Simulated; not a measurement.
Results of a calculation; reference values are marked as such.
Isoelectronic series with 37 electrons, all held in the configuration [Kr] 5s1, which need not be the ground one along the series. Level of theory: Dirac Kohn-Sham, PBE, spin-unpolarised, spherical densities, point nucleus (a radial shooting solver on a logarithmic mesh with Libxc functionals). Total energies (hartree) and orbital eigenvalues (hartree):

ion    E (hartree)      5s1/2      4p3/2      4p1/2
Rb     -2981.45270   -0.08200   -0.57615   -0.60843
Zr3+   -3597.22144   -0.95523   -2.28790   -2.35753
Tc6+   -4277.34809   -2.32528   -4.70728   -4.83310
Pd9+   -5022.48259   -4.12479   -7.75759   -7.96308
In12+  -5833.51812   -6.33478  -11.41450  -11.72869
Te15+  -6711.51916   -8.94836  -15.66715  -16.12534
Cs18+   -7657.7064  -11.96398  -20.51039  -21.15511
Ce21+   -8673.4582  -15.38307  -25.94212  -26.82403
Pm24+   -9760.3209  -19.20910  -31.96204  -33.14102
Gd27+  -10920.0234  -23.44706  -38.57105  -40.11740
Ho30+  -12154.4976  -28.10330  -45.77091  -47.76672
Yb33+  -13465.9039  -33.18543  -53.56404  -56.10474
Ta36+  -14856.6618  -38.70231  -61.95340  -65.14956
Os39+  -16329.4883  -44.66414  -70.94241  -74.92181
Au42+  -17887.4449  -51.08254  -80.53489  -85.44490
Pb45+  -19533.9951  -57.97076  -90.73502  -96.74545
At48+  -21273.0777  -65.34386  -101.5473  -108.8538
Ra51+  -23109.1974  -73.21901  -112.9766  -121.8043
Pa54+  -25047.5422  -81.61584  -125.0279  -135.6369
Pu57+  -27094.1344  -90.55695  -137.7065  -150.3971
Bk60+  -29256.0299  -100.0685  -151.0180  -166.1380

Run times: 21 timed runs behind this took 0.14 to 0.17 s of wall time each (median 0.15 s), on one thread (processor not recorded).
